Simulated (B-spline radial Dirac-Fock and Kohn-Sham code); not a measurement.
# Th: input and output of one calculation

ΔSCF core binding energies without Breit or QED terms, calculated with a radial B-spline solver. Keys: rel is the Hamiltonian (dirac, or spin-free x2c and nr, where L3 and M5 stand for the whole 2p and 3d shells), method is hf or an exchange,correlation pair (spin-unpolarised, also for the hole states), nuc the nuclear model, radius_factor scales its radius, rmax is the box in bohr, h the logarithmic mesh step, order the B-spline order, points the quadrature points per cell, c_factor scales the speed of light, and damp, ndamp, maxit and tol steer the iteration. The run stops when the commutator error falls below 10·tol·max(1, Z/10), or the numerical noise floor, and the energy has settled to about 1e-8 Ha; the virial ratio is −V/T.

Input (task.json):

```json
{"items": [{"Z": 90, "q": 0, "cfg": [[1, 0, 2], [2, 0, 2], [2, 1, 6], [3, 0, 2], [3, 1, 6], [3, 2, 10], [4, 0, 2], [4, 1, 6], [4, 2, 10], [4, 3, 14], [5, 0, 2], [5, 1, 6], [5, 2, 10], [6, 0, 2], [6, 1, 6], [6, 2, 2], [7, 0, 2]], "A": 232, "rrms": 5.7848, "do": "settings", "holes": ["K", "L3", "M5"],
  "settings": [{"rel": "dirac", "method": "hf", "nuc": "fermi", "radius_factor": 1.0, "rmax": 30.0, "h": 0.3, "order": 8, "points": 10, "c_factor": 1.0, "maxit": 60, "damp": 0.5, "ndamp": 3, "tol": 1e-08}]}]}
```

Command: `python xray2_run.py task.json out`

Ground-state iterations:

```
iter   energy (Ha)        error
   1   -26507.94593493  3.30e+00
   2   -26510.17707936  1.46e-01
   3   -26510.44560170  5.80e-02
   4   -26510.48229639  2.44e-02
   5   -26510.48751235  5.52e-03
   6   -26510.48829706  1.35e-03
   7   -26510.48835853  4.61e-04
   8   -26510.48836829  2.12e-04
   9   -26510.48837049  3.00e-05
  10   -26510.48837058  7.88e-06
  11   -26510.48837058  1.18e-06
  12   -26510.48837058  1.68e-07
```

The ground state converged in 12 iterations, with total energy -26510.48837 Ha, virial ratio 1.82738 and highest orbital energy -5.70 eV. ΔSCF binding energies: K (1s) 110332.2 eV, L3 (2p3/2) 16362.4 eV, M5 (3d5/2) 3347.8 eV.
